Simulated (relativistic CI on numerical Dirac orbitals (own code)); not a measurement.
**What each ingredient does to the levels of Fl87+**

Base calculation: Dirac-Coulomb-Breit CI, separate exchange-only KLI orbitals for each configuration, model QED, unscaled Slater integrals.

CI space (outside the closed core [Ne]): 3s²3p⁶3d⁹, 3s²3p⁵3d¹⁰, 3s3p⁶3d¹⁰, 3s²3p⁶3d⁸4s, 3s²3p⁶3d⁸4p, 3s²3p⁶3d⁸4d, 3s²3p⁴3d¹⁰4s, 3s²3p⁵3d⁹4s, 3s²3p⁶3d⁸4f, 3s²3p⁶3d⁷4s², 3s²3p⁴3d¹⁰4p, 3s²3p⁶3d⁷4s4p, 3s²3p⁵3d⁹4p, 3s²3p⁴3d¹⁰4d, 3s²3p⁶3d⁷4s4d, 3s²3p⁶3d⁸5s. Levels of other configurations are missing.

Variants: (1) QED terms removed. Shifts of the energy above 3s²3p⁶3d⁹ ²D5/2, in eV, for the lowest level and the first level of each name with at least 55 % of one term (blank where a level changes its place among those of its configuration and J or its character, or is not in the variant):

```tsv
Level	Base	Δ(1)
3s²3p⁶3d⁹ ²D5/2	0.00	0.00
3s²3p⁶3d⁹ ²D3/2	517.67	-0.95
3s²3p⁵3d¹⁰ ²P°3/2	1212.50	+5.42
3s²3p⁶3d⁸4s ⁴F9/2	4115.33	-9.17
3s²3p⁶3d⁸4s ²F7/2	4121.77	-9.16
3s²3p⁶3d⁸4s ²S1/2	4173.96	-9.15
3s²3p⁵3d¹⁰ ²P°1/2	4264.04	+6.91
3s²3p⁶3d⁸4p ²P°1/2	4378.13	-2.57
3s²3p⁶3d⁸4s ⁴F7/2	4633.71	-10.11
3s²3p⁶3d⁸4s ⁴F5/2	4635.88	-10.10
3s²3p⁶3d⁸4s ²G9/2	4656.64	-10.10
3s²3p⁶3d⁸4s ²G7/2	4658.88	-10.10
3s²3p⁶3d⁸4s ²P1/2	4666.77	-10.09
3s3p⁶3d¹⁰ ²S1/2	4745.17	+25.20
```

At this charge energies of transitions that change n are usually good to better than 1 %, and those within a shell (Δn = 0) to a few per cent.

Ionisation energy from the two ground configurations alone: base 13035.6 eV.

LS names give the leading component of a level, which can be under half, so a name can repeat, a term be missing and a line seem to break the LS rules.

Of two timed runs behind this, the shorter took 0.69 s of wall time and the longer 1.1 s, on one thread (processor not recorded).
